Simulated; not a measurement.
Reactions of C₃H₈Zn, SMILES `CC[CH2][ZnH]`.

Program: an electronic-structure code. Geometries: PBE0-D4/def2-TZVP. ΔE: electronic, gas phase. CCSD(T)/CBS is the MP2 limit (def2-TZVPP, def2-QZVPP) plus CCSD(T) − MP2 in def2-TZVPP, frozen cores. This one scheme is used for every species. Functionals use def2-TZVPP. Elements past krypton have def2 core potentials. For Sn outer-core shells are correlated without core-valence functions, which leaves a few kJ/mol of doubt a bond. Scalar relativity is left out up to krypton. One conformer a species, not always the lowest.

| reaction | CCSD(T)/CBS(def2) (kJ/mol) |
| --- | --- |
| `CC[CH2][ZnH]` + `NCF` → `FC[NH][ZnH]` + `CCC` | ? |
| `CC[CH2][ZnH]` + `[OH][SnH2][F]` → `C[O][SnH2][F]` + `C[CH2][ZnH]` | 62 |
| `CC[CH2][ZnH]` + CH₃SH → `CCSC` + `[CH3][ZnH]` | -18 |
| `CC[CH2][ZnH]` + `BS` → `B[S][ZnH]` + `CCC` | ? |
| `CC[CH2][ZnH]` + `CCCCC` → `CCCC(C)CCC` + `[ZnH2]` | 10 |
| `CC[CH2][ZnH]` + `F[SiH]1C=N1` → `CC[Si]1(F)C=N1` + `[CH3][ZnH]` | -62 |
| `CC[CH2][ZnH]` + CH₄ → `C[CH2][ZnH]` + `CC` | 12 |
| `CC[CH2][ZnH]` + `C=NC(=N)O` → `C=NC(=N)OC` + `C[CH2][ZnH]` | ? |
| `CC[CH2][ZnH]` + `CNC` → `C[N](C)[ZnH]` + `CCC` | -41 |
| `CC[CH2][ZnH]` + `NC[SiH3]` → `N[CH]([SiH3])[ZnH]` + `CCC` | -2 |

Q: Fill in the missing values. (Best estimate.)

A: Computed: `CC[CH2][ZnH]` + `NCF` → `FC[NH][ZnH]` + `CCC`: -51.6 kJ/mol; `CC[CH2][ZnH]` + `BS` → `B[S][ZnH]` + `CCC`: -125.9 kJ/mol; `CC[CH2][ZnH]` + `C=NC(=N)O` → `C=NC(=N)OC` + `C[CH2][ZnH]`: +47.2 kJ/mol.

Largest T1 diagnostic: 0.017, for `B[S][ZnH]`.

Wall times of runs on species here (3 to 26 atoms): PBE0-D4/def2-TZVPP single point (25 runs), 0.25 to 6 s each on 2 to 6 threads, plus one NVIDIA H100 GPU for 2 of the runs; PBE0-D4/def2-TZVP vibrational analysis (20 runs), 1.7 s to 2.7 min each on 2 to 4 threads. They ran on various AMD EPYC, Arm Neoverse and Intel Xeon processors (where recorded). Some hosts and some GPUs were shared with other jobs. The program was a development build.
